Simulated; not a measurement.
`C[N](C)[GaH2]` and `C[N](C)[Sn][F]` differ in one atom or group.

PBE0-D4/def2-TZVP geometries, multiplicity 1. Each molecule was computed in one conformer, which needn't be the lowest.

Elements past krypton have def2 core potentials. Scalar relativity is left out up to krypton.

```tsv
property	`C[N](C)[GaH2]`
size of the dipole moment (PBE/def2-TZVPP) / D	1.00
LUMO energy (PBE/def2-TZVPP) / eV	-1.58
ideal-gas entropy at 298 K and 1 bar (rigid rotor, harmonic PBE0-D4/def2-TZVP) / J/(mol·K)	324
HOMO–LUMO gap (B3LYP/def2-TZVPP) / eV	5.08
LUMO energy (B3LYP/def2-TZVPP) / eV	-1.09
zero-point energy (PBE0-D4/def2-TZVP) / kJ/mol	251.0
```

Task: Give the same properties after the change, and the shifts. (Estimate.)

Result: The calculation gave: 
| property | `C[N](C)[Sn][F]` | shift |
| --- | --- | --- |
| size of the dipole moment (PBE/def2-TZVPP) / D | 2.75 | 1.75 |
| LUMO energy (PBE/def2-TZVPP) / eV | -2.49 | -0.91 |
| ideal-gas entropy at 298 K and 1 bar (rigid rotor, harmonic PBE0-D4/def2-TZVP) / J/(mol·K) | 356 | 32 |
| HOMO–LUMO gap (B3LYP/def2-TZVPP) / eV | 4.23 | -0.85 |
| LUMO energy (B3LYP/def2-TZVPP) / eV | -2.10 | -1.01 |
| zero-point energy (PBE0-D4/def2-TZVP) / kJ/mol | 218.9 | -32.1 |

With PBE0 the HOMO falls by 0.18 eV and the LUMO falls by 1.04 eV, so the gap narrows by about 0.86 eV. PBE moves the HOMO by -0.18 eV and ωB97M-V by -0.12 eV. The zero-point energy changes by -32.1 kJ/mol with -3 modes. Dipoles are sizes alone; their direction can turn.

B3LYP here is the variant with VWN-RPA as its local correlation; programs differ in this.

Positive LUMOs are unbound, so they and the gaps depend on the basis.

Wall times of runs on species here (11 to 12 atoms): PBE0-D4/def2-TZVPP single point (2 runs), 3.2 to 3.7 s each; B97M-V/def2-TZVPP single point (2 runs), 11 s each; wB97M-V/def2-TZVPP single point (2 runs), 13 to 14 s each; PBE0-D4/def2-TZVP relaxation (2 runs), 25 to 28 s each; PBE0-D4/def2-TZVP vibrational analysis (2 runs), 2.8 to 3.2 min each. They ran on 4 threads of Arm Neoverse V1. The hosts were shared with other jobs. The program was a development build.
